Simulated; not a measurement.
The californium ion Cf10+, configuration [Hg] 5f6 6p2.

All-electron calculation, scalar-relativistic Kohn-Sham, PBE, spin-unpolarised, spherical densities, point nucleus. Program: a radial shooting solver on a logarithmic mesh with Libxc functionals.

Energy parts (hartree):
total: -32919.1640
kinetic: 39993.2558
electron-nucleus: -83996.0428
Hartree: 11607.7568
exchange-correlation: -524.1339

Orbitals (lengths in bohr, moments of r in powers of bohr; <r^-3> diverges for s and p1/2; r(90%) holds 90 % of the orbital's charge):
| orbital | occ. | eigenvalue (hartree) | r(90%) | <r^4> | <1/r> | <r^-3> |
|---|---|---|---|---|---|---|
| 1s | 2 | -4997.865 | 0.0231 | 1.378e-07 | 139.0 | - |
| 2s | 2 | -962.5928 | 0.0814 | 0.00001828 | 32.76 | - |
| 2p | 6 | -780.1270 | 0.0809 | 0.00001794 | 26.21 | 62540 |
| 3s | 2 | -252.2785 | 0.197 | 0.0006434 | 11.98 | - |
| 3p | 6 | -202.4294 | 0.210 | 0.0008122 | 10.17 | 15560 |
| 3d | 10 | -163.7004 | 0.198 | 0.0006330 | 9.355 | 1622 |
| 4s | 2 | -70.93416 | 0.412 | 0.01258 | 5.245 | - |
| 4p | 6 | -54.70956 | 0.453 | 0.01814 | 4.522 | 4234 |
| 4d | 10 | -39.96043 | 0.479 | 0.02234 | 4.082 | 407.6 |
| 4f | 14 | -24.86262 | 0.484 | 0.02320 | 3.745 | 93.54 |
| 5s | 2 | -20.64321 | 0.826 | 0.2060 | 2.421 | - |
| 5p | 6 | -15.45043 | 0.939 | 0.3416 | 2.068 | 1088 |
| 5d | 10 | -10.39300 | 1.09 | 0.6182 | 1.754 | 89.62 |
| 5f | 6 | -5.61931 | 1.44 | 1.825 | 1.338 | 13.43 |
| 6s | 2 | -7.31285 | 1.66 | 3.358 | 1.127 | - |
| 6p | 2 | -5.78901 | 1.93 | 6.085 | 0.9523 | 257.1 |

The highest occupied level is 5f at -152.91 eV. The density falls to 0.001 e/bohr^3 at r = 2.61 bohr.

The run behind this took 0.18 s on one thread (processor not recorded).
